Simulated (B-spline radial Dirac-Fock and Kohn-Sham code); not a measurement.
Model: Dirac-Fock orbitals of the configuration average with a finite nucleus. Program: a B-spline atomic structure program.

**Question.** This computed X-ray form factor belongs to an atom or ion in its tabulated ground configuration. Which?

```
sin θ/λ (Å⁻¹)      f₀
         0.07  55.807
         0.09  55.681
         0.11  55.525
         0.18  54.741
         0.22  54.136
         0.35  51.460
         0.44  49.083
         0.69  41.194
         4.28   6.610
```

**Answer.** Po²⁸⁺, with 56 electrons in [Kr] 4d10 4f10. f₀ tends to the number of electrons as s goes to zero, which the first rows give only roughly, and the rate of fall reflects the nuclear charge, 84.

**Question.** This computed X-ray form factor belongs to an atom or ion in its tabulated ground configuration. Which?

```csv
sin θ/λ (Å⁻¹),f₀
0.23,24.871
0.45,24.512
0.56,24.250
0.7,23.842
0.87,23.242
2.1,16.857
4.04,8.375
6.27,5.254
7.8,4.306
```

**Answer.** Am⁷⁰⁺, with 25 electrons in [Ar] 3d7. f₀ tends to the number of electrons as s goes to zero, which the first rows give only roughly, and the rate of fall reflects the nuclear charge, 95.

**Question.** This computed X-ray form factor belongs to an atom or ion in its tabulated ground configuration. Which?

| sin θ/λ (Å⁻¹) | f₀ |
| --- | --- |
| 0.1 | 89.556 |
| 0.15 | 86.744 |
| 0.2 | 83.208 |
| 0.8 | 45.995 |
| 1.4 | 29.803 |
| 2 | 20.389 |
| 2.5 | 15.896 |
| 4 | 10.258 |
| 6 | 5.885 |

**Answer.** Fm⁸⁺, with 92 electrons in [Rn] 5f6. f₀ tends to the number of electrons as s goes to zero, which the first rows give only roughly, and the rate of fall reflects the nuclear charge, 100.
